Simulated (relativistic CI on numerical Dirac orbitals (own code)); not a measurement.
## Inner-shell lines of Gd⁴¹⁺

These numbers are calculated, not measured: Dirac-Coulomb-Breit CI, KLI orbitals optimised for each configuration, QED by a radiative potential, unscaled Slater integrals (own radial code, finite nucleus).

Configurations in the expansion (outside the closed core 1s2 2s2 3s2 3p6): 2p⁶3d⁵, 2p⁵3d⁶, 2p⁵3d⁵4s. Levels of other configurations are missing.

The table holds the strongest lines. The upper levels have an inner-shell vacancy. Auger decay, open to those above the ionisation limit, is not computed, and radiative decays to configurations outside the model are missing too. Absolute energies can be off by a few tenths of a per cent, so close lines can change order. LS names give the leading component, which can be well under half, for lower levels too. Brackets number the levels in order of energy.

```tsv
λ (Å)	Upper	Lower	A (s⁻¹)	gA (s⁻¹)
1.98684	2p⁵3d⁶ ²I°13/2 [108]	2p⁶3d⁵ ²I13/2 [15]	6.49e+14	9.09e+15
1.98586	2p⁵3d⁶ ²F°7/2 [82]	2p⁶3d⁵ ²F7/2 [9]	6.04e+14	4.83e+15
1.98564	2p⁵3d⁶ ²G°9/2 [131]	2p⁶3d⁵ ²G9/2 [25]	6.97e+14	6.97e+15
1.98562	2p⁵3d⁶ ⁴G°11/2 [107]	2p⁶3d⁵ ²I11/2 [13]	4.20e+14	5.05e+15
1.98411	2p⁵3d⁶ ²H°11/2 [76]	2p⁶3d⁵ ²H11/2 [4]	9.30e+14	1.12e+16
1.98376	2p⁵3d⁶ ⁴P°5/2 [47]	2p⁶3d⁵ ⁴P5/2 [1]	1.12e+15	6.70e+15
1.98244	2p⁵3d⁶ ²F°7/2 [150]	2p⁶3d⁵ ²G9/2 [32]	1.05e+15	8.42e+15
1.98241	2p⁵3d⁶ ²F°7/2 [136]	2p⁶3d⁵ ²G9/2 [25]	8.15e+14	6.52e+15
1.98182	2p⁵3d⁶ ²G°9/2 [148]	2p⁶3d⁵ ²H11/2 [28]	1.11e+15	1.11e+16
1.98123	2p⁵3d⁶ ²F°7/2 [120]	2p⁶3d⁵ ⁴G9/2 [14]	7.56e+14	6.05e+15
1.98122	2p⁵3d⁶ ⁴F°7/2 [92]	2p⁶3d⁵ ⁴G9/2 [6]	9.69e+14	7.75e+15
1.98117	2p⁵3d⁶ ⁴G°9/2 [84]	2p⁶3d⁵ ²H11/2 [4]	6.13e+14	6.13e+15
1.981	2p⁵3d⁶ ²H°11/2 [124]	2p⁶3d⁵ ²I13/2 [15]	1.14e+15	1.37e+16
1.98085	2p⁵3d⁶ ⁴P°5/2 [85]	2p⁶3d⁵ ⁴G7/2 [3]	8.72e+14	5.23e+15
1.98011	2p⁵3d⁶ ²H°9/2 [122]	2p⁶3d⁵ ²I11/2 [13]	6.85e+14	6.85e+15
1.79849	2p⁵3d⁶ ²I°13/2 [166]	2p⁶3d⁵ ²I13/2 [15]	4.03e+14	5.64e+15
1.7969	2p⁵3d⁶ ⁴F°9/2 [156]	2p⁶3d⁵ ²H11/2 [4]	6.39e+14	6.39e+15
1.79637	2p⁵3d⁶ ²G°7/2 [214]	2p⁶3d⁵ ²D5/2 [37]	5.89e+14	4.71e+15
1.79517	2p⁵3d⁶ ²H°11/2 [197]	2p⁶3d⁵ ²H11/2 [28]	7.29e+14	8.75e+15
1.7945	2p⁵3d⁶ ²H°11/2 [173]	2p⁶3d⁵ ²I13/2 [15]	7.06e+14	8.47e+15
```

The calculation behind this took 0.69 s of wall time on one thread (processor not recorded).
